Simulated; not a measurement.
All-electron atom: Pa73+ in [Ar]. All-electron calculation, Dirac Kohn-Sham, LB94 model potential, spin-unpolarised, spherical densities, finite nucleus; Fermi nuclear charge, rms radius 5.6995 fm. Program: a radial shooting solver on a logarithmic mesh with Libxc functionals.

Spin-orbit splittings of the eigenvalues, e(l+1/2) - e(l-1/2), with zeta = 2 splitting/(2l+1) and mean radii in bohr:

\begin{tabular}{lrrrrr}
shell & occ. & splitting (eV) & zeta (eV) & <r> j=l-1/2 & <r> j=l+1/2 \\ \hline
2p & 6 & 3703 & 2468 & 0.04615 & 0.05598 \\
3p & 6 & 979.2 & 652.8 & 0.1316 & 0.1469 \\
\end{tabular}

Run time: the calculation behind this took 0.05 s (wall time) on one thread (processor not recorded).
